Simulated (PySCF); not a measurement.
Excited states of 4,4-dimethylpent-2-ynenitrile (SMILES C(#CC(C)(C)C)C#N)

The calculation used TDDFT CAM-B3LYP/aug-cc-pVDZ excited states, vertical, gas phase in PySCF 2.14.0. Geometry: PBE0-D3(BJ)/def2-SVP.

Input:
```
{"job": {"kind": "states", "xc": "CAM-B3LYP", "basis": "aug-cc-pVDZ", "tpa": true, "nstates": 8, "nquad": 6, "ntriplets": 0}, "charge": 0, "multiplicity": 1}
C     -1.537769     0.059959     1.401201
C     -0.797269    -0.046924     0.058958
C     -1.507924     0.801920    -1.006811
C     -0.728329    -1.514258    -0.392194
C      0.566215     0.458287     0.231281
C      1.699095     0.878659     0.374389
C      2.978473     1.354152     0.535797
N      4.061205     1.756597     0.672332
H     -2.565746    -0.316839     1.285957
H     -1.588439     1.103534     1.744307
H     -1.036816    -0.534462     2.179051
H     -2.536071     0.433756    -1.145952
H     -0.986051     0.743726    -1.973043
H     -1.556803     1.858205    -0.704788
H     -1.748096    -1.906496    -0.527226
H     -0.215172    -2.135615     0.356093
H     -0.191436    -1.611012    -1.347030
```
Coordinates are in Å.

Command: `OMP_NUM_THREADS=1 python excited_run.py task.json out`

Q: What does the run print?

A: H and L stand for HOMO and LUMO.
```
coarse grid: 14248 points
cycle   1  E = -326.5863864647  dE =  1.119e+00  |g| = 4.964e-01  |ddm| = 2.877e+01
cycle   2  E = -326.5026607638  dE =  8.373e-02  |g| = 8.208e-01  |ddm| = 5.205e+00
cycle   3  E = -326.6514571615  dE = -1.488e-01  |g| = 9.378e-02  |ddm| = 4.150e+00
cycle   4  E = -326.6533181341  dE = -1.861e-03  |g| = 4.086e-02  |ddm| = 5.336e-01
cycle   5  E = -326.6537184606  dE = -4.003e-04  |g| = 6.840e-03  |ddm| = 2.593e-01
cycle   6  E = -326.6537249165  dE = -6.456e-06  |g| = 4.714e-03  |ddm| = 5.460e-02
cycle   7  E = -326.6537306792  dE = -5.763e-06  |g| = 6.980e-04  |ddm| = 2.255e-02
final grid: 137800 points
cycle   8  E = -326.6832387845  dE = -2.144e-05  |g| = 3.675e-03  |ddm| = 4.803e-01
cycle   9  E = -326.6832382463  dE =  5.382e-07  |g| = 4.027e-03  |ddm| = 5.322e-02
cycle  10  E = -326.6832422568  dE = -4.010e-06  |g| = 9.554e-04  |ddm| = 1.737e-02
cycle  11  E = -326.6832424751  dE = -2.182e-07  |g| = 2.028e-04  |ddm| = 4.443e-03
cycle  12  E = -326.6832424851  dE = -1.004e-08  |g| = 5.150e-05  |ddm| = 1.948e-03
cycle  13  E = -326.6832424858  dE = -7.304e-10  |g| = 1.347e-05  |ddm| = 4.561e-04
converged SCF energy = -326.6832424858

Singlet excitations
state   eV       nm        f     d(h-e)  d(exc)  Lambda  PR(NTO)  |dmu|/D   mu/D   delta(TPA)   sigma/GM   main configurations
  1   5.1064   242.8   0.00000   0.140   2.713   0.542   2.033    0.548    6.162        0.00      0.000   H->L 0.44, H-1->L+1 0.44
  2   5.3274   232.7   0.00087   0.148   2.677   0.749   2.053    0.663    6.276        0.09      0.001   H-1->L 0.46, H->L+1 0.46
  3   5.3274   232.7   0.00087   0.148   2.677   0.534   2.053    0.663    6.276        0.09      0.001   H-1->L+1 0.46, H->L 0.46
  4   7.2357   171.4   0.01892   0.896   4.228   0.188   1.019    2.774    2.842       16.25      0.312   H->L+2 0.63, H->L+5 0.23
  5   7.2360   171.3   0.01891   0.896   4.228   0.190   1.019    2.774    2.842       16.24      0.312   H-1->L+2 0.63, H-1->L+5 0.23
  6   7.7248   160.5   0.00000   0.459   2.353   0.497   2.380    1.399    4.215        0.00      0.000   H-7->L 0.29, H-8->L+1 0.29
  7   7.9783   155.4   1.31848   0.212   4.313   0.544   2.313                                            H->L+1 0.30, H-1->L 0.30, H->L+4 0.09
  8   8.0476   154.1   0.00206   0.569   2.772   0.558   2.664                                            H-8->L 0.22, H-7->L+1 0.22
```

Singlets 2 and 3, 4 and 5 lie within 0.01 eV of each other, so their separate moments and overlaps can depend on how they mix.

It took 2.2 min wall time on 1 thread of an Intel Xeon, shared host, peak memory 1.1 GiB.
